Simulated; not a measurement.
`C[SiH2][CH2][SbH2]` + `C#CN[SiH3]` → `[SiH3][NH][SbH2]` + `C#CC[SiH2]C`  (redistribution)

Calculated with an electronic-structure code (gas phase, PBE0-D4/def2-TZVP geometries, no zero-point term in ΔE). CCSD(T)/CBS is the MP2 limit (def2-TZVPP, def2-QZVPP) plus CCSD(T) − MP2 in def2-TZVPP, frozen cores. DFT in def2-TZVPP. def2 core potentials past Kr. For Sb outer-core shells are correlated without core-valence functions, which leaves a few kJ/mol of doubt a bond. One conformer a species, not always the lowest.

```
             level  ΔE (kJ/mol)
           ωB97X-V        -39.7
            B2PLYP        -40.3
            r2SCAN        -36.0
SCS-MP2/def2-QZVPP        -44.6
```

(1) What does CCSD(T)/CBS give? (An estimate is asked.)

Largest T1 diagnostic among the species: 0.013.

Results:

(1) The calculation gave: -40.8 kJ/mol. The listed levels differ from it by 1.1, 0.5, 4.8, -3.8 kJ/mol.

In def2-TZVPP, CCSD(T) changes the Hartree–Fock value by +5.2 kJ/mol (the triples alone add +0.7 kJ/mol) and MP2 changes it by +4.7 kJ/mol.

CCSD(T)/CBS has its own doubt, a few kJ/mol and more with outer-core shells, so smaller differences from it don't rank the levels.

Wall-clock times of runs on species here (9 to 13 atoms): PBE0-D4/def2-TZVPP single point (4 runs), 2.5 to 4.1 s each; PBE0-D4/def2-TZVP vibrational analysis (3 runs), 92 s to 2.7 min each. They ran on 2 to 4 threads of various AMD EPYC, Arm Neoverse and Intel Xeon processors. The hosts were shared, and the program was a development build.
